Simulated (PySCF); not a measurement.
PySCF was given this input:
```python
from pyscf import gto, scf, dft
import numpy

mol = gto.Mole()
mol.atom = '''
    Se   -0.00159498    0.00389970    0.25122790
    Cl    1.04149230   -1.30759797   -1.02550286
    Cl    1.74308011    1.41318051    0.79024394
    Cl   -1.02813305    1.27493491   -1.07872989
    Cl   -1.75324939   -1.38831685    0.81153300
'''
mol.basis = 'aug-cc-pvdz'
mol.charge = 1
mol.spin = 1
mol.verbose = 4
mol.build()
print('smallest overlap eigenvalue', numpy.linalg.eigvalsh(mol.intor('int1e_ovlp'))[0])

mf = dft.UKS(mol)
mf.xc = 'r2scan'
mf = mf.density_fit(auxbasis='def2-universal-jkfit')
mf.kernel()
```

What does this run give for the <S^2>, Mulliken (on the basis functions themselves) charges in atom order, total energy, HOMO energy, nuclear repulsion energy, number of basis functions?


<S^2>: 0.761
Mulliken (on the basis functions themselves) charges in atom order: Se1 1.10, Cl2 0.00, Cl3 -0.05, Cl4 0.00, Cl5 -0.05
total energy: -4241.8491 Eh
HOMO energy: -13.47 eV
nuclear repulsion energy: 818.7757 Eh
number of basis functions: 144

These values belong to the state on which the SCF converged, which isn't shown to be the lowest.

Roughly what does it cost on one core?

roughly 40 core-seconds.
